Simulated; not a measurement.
Reaction (substitution at a C–Si bond): `C[Si](O)(F)F` + `BSC(O)O` → `BSC(O)OC` + `O[SiH](F)F`

Isolated molecules relaxed with PBE0-D4/def2-TZVP; ΔE leaves out vibrations. CCSD(T)/CBS adds triple-zeta CCSD(T) − MP2 to the extrapolated MP2 energy (def2 sets, frozen cores). Functionals use def2-TZVPP. Each species was taken in one conformer, which may not be the lowest.

```tsv
species	PBE energy (Eh)
`C[Si](O)(F)F`	-604.80456
`BSC(O)O`	-614.28962
`BSC(O)OC`	-653.54543
`O[SiH](F)F`	-565.51131
```

Problem. Work out ΔE.

Solution. ΔE = (-653.54543) + (-565.51131) − (-604.80456) − (-614.28962) = 0.03744 Eh = +98.3 kJ/mol. CCSD(T)/CBS gives +97.0 kJ/mol.

Largest T1 diagnostic among the species: 0.014.

In def2-TZVPP, CCSD(T) changes the Hartree–Fock value by +4.7 kJ/mol (the triples alone add −0.8 kJ/mol) and MP2 changes it by +7.5 kJ/mol.

Wall times of runs on species here: PBE0-D4/def2-TZVP vibrational analysis (2 runs), 49 to 72 s each. They ran on 2 to 4 threads of AMD EPYC 7B13 (where recorded). Some shared hosts; development build.
